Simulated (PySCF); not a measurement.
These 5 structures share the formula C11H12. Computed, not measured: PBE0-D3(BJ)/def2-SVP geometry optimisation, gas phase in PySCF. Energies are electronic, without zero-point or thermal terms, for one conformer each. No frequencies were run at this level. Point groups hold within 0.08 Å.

Problem. Rank from lowest to highest electronic energy at this level (kcal/mol).
A. `[CH2:1]=[CH:2][c:3]1[cH:4][cH:5][cH:6][c:7]([CH:8]2[CH2:9][CH2:10]2)[cH:11]1` with C1–C2–C3–C4 -1°, C6–C7–C8–C9 -34°
B. `[CH2:1]=[C:2]1[CH2:3][C@:4]1([CH3:5])[c:6]1[cH:7][cH:8][cH:9][cH:10][cH:11]1` with C3–C4–C6–C7 129°
C. `[CH2:1]=[CH:2][c:3]1[cH:4][cH:5][cH:6][c:7]([C:8](=[CH2:9])[CH3:10])[cH:11]1` with C1–C2–C3–C4 -176°, C6–C7–C8–C9 149°
D. `[CH:1]#[C:2][C:3](=[CH2:4])[CH2:5][C:6](=[CH2:7])/[CH:8]=[CH:9]/[CH:10]=[CH2:11]` with C2–C3–C5–C6 -53°, C3–C5–C6–C7 109°, C5–C6–C8–C9 0°, C8–C9–C10–C11 -179°
E. `[CH2:1]=[C:2]1[CH:3]=[CH:4][CH:5]=[C:6]([CH:7]2[CH2:8][CH2:9]2)[CH:10]=[CH:11]1` with C5–C6–C7–C8 -35°

Solution. C (0.0), A (3.8), B (13.8), E (33.6), D (78.8).

As drawn, the lowest has an aromatic ring, which the highest lacks; the highest has a C≡C bond, which the lowest lacks.

```json
{"SMILES": "C=Cc1cccc(C(=C)C)c1", "E (Eh)": "-425.56329", "E rel (kcal/mol)": "0.0", "dipole (D)": "0.49", "point group": "C1", "A, B, C (MHz)": "1860, 769.7, 560.1"}
{"SMILES": "C=Cc1cccc(C2CC2)c1", "E (Eh)": "-425.55722", "E rel (kcal/mol)": "3.8", "dipole (D)": "0.68", "point group": "–", "A, B, C (MHz)": "2940, 603.0, 520.8"}
{"SMILES": "C=C1C[C@]1(C)c1ccccc1", "E (Eh)": "-425.54126", "E rel (kcal/mol)": "13.8", "dipole (D)": "0.49", "point group": "C1", "A, B, C (MHz)": "2189, 800.8, 656.1"}
{"SMILES": "C=C1C=CC=C(C2CC2)C=C1", "E (Eh)": "-425.50981", "E rel (kcal/mol)": "33.6", "dipole (D)": "1.52", "point group": "near Cs", "A, B, C (MHz)": "2956, 634.6, 544.8"}
{"SMILES": "C#CC(=C)CC(=C)/C=C/C=C", "E (Eh)": "-425.43772", "E rel (kcal/mol)": "78.8", "dipole (D)": "0.26", "point group": "C1", "A, B, C (MHz)": "1447, 684.4, 563.7"}
```

Problem. As an exercise, what shares would exp(−E/RT) give at 2000 K from these electronic energies alone (no entropy, no degeneracies)?

Solution. RT = 3.974 kcal/mol: C=Cc1cccc(C(=C)C)c1 70.7 %, C=Cc1cccc(C2CC2)c1 27.1 %, C=C1C[C@]1(C)c1ccccc1 2.2 %, C=C1C=CC=C(C2CC2)C=C1 under 0.1 %, C#CC(=C)CC(=C)/C=C/C=C under 0.1 %.

Cost: 5 timed runs behind this (PBE0-D3(BJ)/def2-SVP geometry optimisation; inputs of 23 atoms) took 59 s to 13 min of wall time each (median 93 s), on 1 to 2 threads of AMD EPYC 9B45 or Intel Xeon 6975P-C (where recorded). Some hosts were shared with other jobs.
